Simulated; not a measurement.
Species: Dy II. Configuration: [Kr] 4d10 4f10.5 5s1.5 5p6 6s1 (fractional occupations, a model configuration).

Calculated with a radial shooting solver on a logarithmic mesh with Libxc functionals: scalar-relativistic Kohn-Sham, BLYP, spin-polarised, spherical densities, point nucleus; open shells are filled with parallel spins first (spin-orbit coupling, left out, can overturn this in heavy ions).

Energy parts (eV):
| part | energy |
|---|---|
| total | -330812.21 |
| kinetic | 356947.97 |
| electron-nucleus | -809243.87 |
| Hartree | 128663.60 |
| exchange-correlation | -7179.91 |

Orbitals (lengths in bohr, moments of r in powers of bohr; <r^-3> diverges for s and p1/2; r(max) is where P^2 peaks):
orbital  occ.  eigenvalue (eV)      <r>      <r^2>   r(max)  <r^-3>
1s up       1        -53674.72  0.02111  0.0006092  0.01337       -
1s down     1        -53674.66  0.02111  0.0006092  0.01337       -
2s up       1        -8942.303  0.08976   0.009517  0.07603       -
2s down     1        -8942.232  0.08976   0.009517  0.07603       -
2p up       3        -7934.829  0.07944   0.007705  0.06168   12810
2p down     3        -7934.766  0.07944   0.007705  0.06168   12810
3s up       1        -1994.277   0.2346    0.06287   0.2154       -
3s down     1        -1992.910   0.2345    0.06282   0.2154       -
3p up       3        -1685.075   0.2334    0.06316   0.2117    2724
3p down     3        -1683.712   0.2333    0.06310   0.2116    2727
3d up       5        -1287.481   0.2121    0.05285   0.1729   364.7
3d down     5        -1286.427   0.2120    0.05278   0.1728   365.1
4s up       1        -399.4671   0.5302     0.3174   0.4940       -
4s down     1        -396.3921   0.5302     0.3174   0.4940       -
4p up       3        -297.7642   0.5621     0.3596   0.5161   610.0
4p down     3        -294.7189   0.5622     0.3596   0.5160   609.4
4d up       5        -159.3645   0.6108     0.4333   0.5348   68.19
4d down     5        -156.3410   0.6111     0.4339   0.5347   68.08
5s up       1         -56.0497    1.298      1.900    1.157       -
5s down   0.5         -54.0729    1.310      1.933    1.163       -
5p up       3         -32.3491    1.540      2.703    1.321   77.45
5p down     3         -30.8077    1.559      2.773    1.333   74.49
4f up       7          -9.7756   0.8812      1.074   0.5405   8.877
6s up       1          -9.2279    3.649      14.96    3.205       -
6s down     0          -8.5443    3.708      15.50    3.230       -
5d up       0          -7.2614    2.757      9.155    2.015   2.803
4f down   3.5          -7.0585   0.9220      1.222   0.5418   8.595
5d down     0          -6.4678    2.843      9.777    2.067   2.559
6p up       0          -5.6392    4.693      24.84    4.089   6.986
6p down     0          -5.0802    4.869      26.83    4.200   6.448

The highest occupied level is 4f down at -7.059 eV. The configuration is held as typed, so some empty levels lie below it. Spin moment in Bohr magnetons: 5.

Time and hardware: the run behind this took 0.37 s on one thread (processor not recorded).
